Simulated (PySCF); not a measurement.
## Unknowns

Theory: geometry from GFN2-xTB, GIAO PBE0/pcSseg-1 shieldings, in PySCF 2.14 (one computed conformer, equivalent nuclei averaged, non-relativistic, in vacuum).

Scale: ¹H, ¹³C against TMS (reference shieldings calculated alike). Splittings of carbon signals by F and P are missing where no couplings were computed. Where no couplings were computed, multiplicities follow the n + 1 count of equivalent neighbours, and m marks all less simple cases (inequivalent or close neighbours, rings, F or P nearby). Shifts are as computed. Against solution values, carbons near 30 ppm lie about +3 ppm off and those near 130 ppm about +5 ppm. Of 1211 compounds with measured shifts, 218 miss one by over three times the rms of a fit or turn the order of signals round; such compounds aren't used in these exercises. OH and NH positions are gas-phase values without hydrogen bonding to other molecules.

Question: C6H10N2. ¹H NMR (400 MHz, computed): δ 6.44 (m, 1H), 6.42 (m, 1H), 6.19 (m, 1H), 3.72 (s, 2H), 3.70 (s, 3H), 0.62 (br s, 2H). ¹³C{¹H} NMR (computed): δ 137.8, 124.4, 120.7, 113.2, 45.5, 36.9. Give a structure.

Answer: SMILES c1(CN)ccn(C)c1. The formula gives 3 degrees of unsaturation (1 ring in the answer). 6 carbon signals for 6 carbons: no two carbons are equivalent. Carbon types of the structure: 1 × C, 3 × CH, 1 × CH2, 1 × CH3, leaving 2 H on heteroatoms. δC 137.8: substituted aromatic carbon. δC 124.4, 120.7: aromatic CH next to a ring nitrogen. δC 113.2: aromatic CH. δH 6.44, 6.42: hydrogen on an aromatic CH next to a ring nitrogen; aromatic region.

The data come from this structure; uniqueness wasn't tested.

Question: C5H11OP. ¹H NMR (300 MHz, computed): δ 3.94 (m, 4H), 1.43 (m, 4H), 1.12 (m, 3H). ¹³C{¹H} NMR (computed): δ 70.4 (CH2), 34.1 (CH2), 19.2 (CH3). Identify the compound.

Answer: `InChI=1S/C5H11OP/c1-7-4-2-6-3-5-7/h2-5H2,1H3`. 3 carbon signals for 5 carbons: some carbons are equivalent by symmetry or fast rotation. Carbon types of the structure: 4 × CH2, 1 × CH3, which accounts for all hydrogens. δC 70.4: sp3 CH2 bonded to O; the inductive effect lowers its shielding. δC 19.2: methyl carbon bonded to P. δH 3.94: hydrogen on an sp3 CH2 bonded to O; its carbon carries O, hence the downfield position. δH 1.43: hydrogen on an sp3 CH2 bonded to P.

The shifts were computed for this structure.

Question: C5H7FO. ¹H NMR (600 MHz, computed): δ 6.12 (m, 1H), 5.19 (m, 1H), 4.63 (m, 1H), 4.55 (m, 1H), 1.97 (s, 3H). ¹³C{¹H} NMR (computed): δ 172.0, 101.8, 100.5, 79.5, 16.6. Identify the compound.

Answer: `CC1=C[C@H](F)CO1`. The formula gives 2 degrees of unsaturation (1 ring in the answer). 5 carbon signals for 5 carbons: no two carbons are equivalent. Carbon types of the structure: 1 × C, 2 × CH, 1 × CH2, 1 × CH3, which accounts for all hydrogens. δC 172.0: alkene carbon bearing oxygen; an sp2 carbon further deshielded by the attached heteroatom. δC 101.8: β carbon of an enol-ether or enamine type C=C; the O or N lone pair pushes π density onto this β carbon and shields it. δC 100.5: allylic sp3 CH bonded to F; the inductive effect lowers its shielding. δC 79.5: sp3 CH2 bonded to O; deshielded by the electronegative neighbour.

This is the structure that produced the data.

Time and hardware: 3 timed runs behind this (PBE0/pcSseg-1 NMR shielding; inputs of 14 to 18 atoms) took 14 to 39 s of wall time each, on one thread of Arm Neoverse V2 or Intel Xeon Platinum 8259CL (where recorded). Some hosts were shared with other jobs, which can slow a run.
